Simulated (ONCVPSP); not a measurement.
Pseudopotential generation for mendelevium: ONCV, PBE, scalar-relativistic.

```json
{"Element": "mendelevium (Md)", "Generator": "ONCVPSP 4.0.1", "Type": "optimised norm-conserving Vanderbilt (ONCV)", "Functional": "PBE", "Relativity": "scalar-relativistic", "Frozen core": "[Xe] 4f14 5d10", "Valence charge": "23", "Reference configuration": "5f13 6s2 6p6 7s1 (charge +1)", "Partial waves": "6s+7s: rc 2.15 bohr, ncon 5, nbas 8, qcut 6.5 1/bohr, 2 projectors; 6p: rc 1.85 bohr, ncon 4, nbas 9, qcut 6.8 1/bohr, 2 projectors, debl 4 Ha; d scattering state at 0.08 Ha: rc 1.65 bohr, ncon 3, nbas 7, qcut 5.9 1/bohr, 2 projectors, debl 1.7 Ha; 5f: rc 1.55 bohr, ncon 4, nbas 9, qcut 11 1/bohr, 3 projectors, debl 1.8 Ha", "Local potential": "polynomial inside 1.50 bohr (lpopt 5, dvloc0 0 Ha)", "Core correction": "none"}
```

In the d channel the program set the typed energies aside and used 0.050, 1.750 Ha.

Question: Does the generator finish with these settings?

Answer: Yes, a potential is produced and its reference levels are reproduced.

Question: Estimate the cutoffs (Ha) at which the residual kinetic energy of the hardest occupied pseudo-wave falls to 1 and 0.1 mHa per electron.

Answer: 50 Ha and 55 Ha.

Question: Does the potential have ghost states?

Answer: No bound ghost flagged; GHOST(+) flagged for s at 90.4 eV, p at 217.7 eV.

Question: Which valence shell sets the plane-wave cutoff?

Answer: 5f: 50 Ha for 1 mHa per electron, against 17 Ha for 6p.

Question: Tests: 5f13 6s2 6p6 7s2; 5f13 6s2 6p6 7s0; 5f12 6s2 6p6 7s0; 5f13 6s2 6p5 7s2. Which has the largest error in its energy relative to the reference configuration, and how large is it?

Answer: 5f13 6s2 6p5 7s2, with -63 meV (all-electron minus pseudo) on +23.63 eV.

The ONCVPSP run behind this took 8.5 s of wall time on one thread (processor not recorded).
